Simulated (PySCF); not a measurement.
## A computed series [M(CN)3]−

Computed with PySCF 2.14.0, PBE0, def2-SVP on the ligands, density fitting, scalar-relativistic core potentials, no spin-orbit coupling, vacuum. Each member is relaxed from one template within its symmetry. Distances are means of the shortest metal–ligand contacts, charges and spins Mulliken's; removal energies are rigid, with the ligand's formal charge and no counterpoise, so too large; for an anion taken off a cation in vacuum most of it is the attraction of opposite charges, and multiply charged cations can part far more cheaply with an electron moved from ligand to metal. lcecp potentials hold a fixed number of 4f electrons in the core, out of states, spins and gaps.

```json
{"metal": "Ce", "basis on the metal": "lcecp-0-SVP with ECP48", "point group": "D3h", "M–CN (Å)": "2.715", "charge on M (e)": "0.88", "removal of one CN (eV)": "3.47", "strongest infrared band, degenerate modes summed (cm⁻¹)": "256", "unstable modes (below −25 cm⁻¹)": "0"}
{"metal": "Gd", "basis on the metal": "lcecp-0-SVP with ECP54", "point group": "D3h", "M–CN (Å)": "2.615", "charge on M (e)": "0.81", "removal of one CN (eV)": "3.64", "strongest infrared band, degenerate modes summed (cm⁻¹)": "264", "unstable modes (below −25 cm⁻¹)": "0"}
{"metal": "Tm", "basis on the metal": "lcecp-0-SVP with ECP59", "point group": "D3h", "M–CN (Å)": "2.553", "charge on M (e)": "0.74", "removal of one CN (eV)": "3.74", "strongest infrared band, degenerate modes summed (cm⁻¹)": "268", "unstable modes (below −25 cm⁻¹)": "0"}
{"metal": "Hg", "basis on the metal": "def2-SVP with ECP60", "point group": "D3h", "M–CN (Å)": "2.149", "charge on M (e)": "0.76", "removal of one CN (eV)": "4.02", "strongest infrared band, degenerate modes summed (cm⁻¹)": "251", "unstable modes (below −25 cm⁻¹)": "0"}
{"metal": "Ra", "basis on the metal": "CRENBL with ECP78", "point group": "D3h", "M–CN (Å)": "2.858", "charge on M (e)": "1.14", "removal of one CN (eV)": "3.34", "strongest infrared band, degenerate modes summed (cm⁻¹)": "234", "unstable modes (below −25 cm⁻¹)": "0"}
```

Task: A further member has point group D3h, M–CN (Å) 2.644, charge on M (e) 0.82, removal of one CN (eV) 3.58, strongest infrared band, degenerate modes summed (cm⁻¹) 261, unstable modes (below −25 cm⁻¹) 0. Which metal is it?

Result: Sm, lcecp-0-SVP with ECP52. This is one of several that fit.

From Ce to Tm the M–CN distance shrinks by 0.16 Å, the lanthanide contraction, and the energy to remove one CN rises by 0.27 eV.

One start shape was tried for each, so a minimum needn't be the lowest isomer. Oxidation states forced by the potential, rare, strongly oxidising or of another configuration in reality: [Ce(CN)3]−, [Gd(CN)3]−.

Time and hardware: 24 timed runs behind this (inputs of 7 atoms) took 0.9 to 90 s of wall time each (median 19 s), on 2 threads of various Arm Neoverse and Intel Xeon processors. The hosts were shared with other jobs.
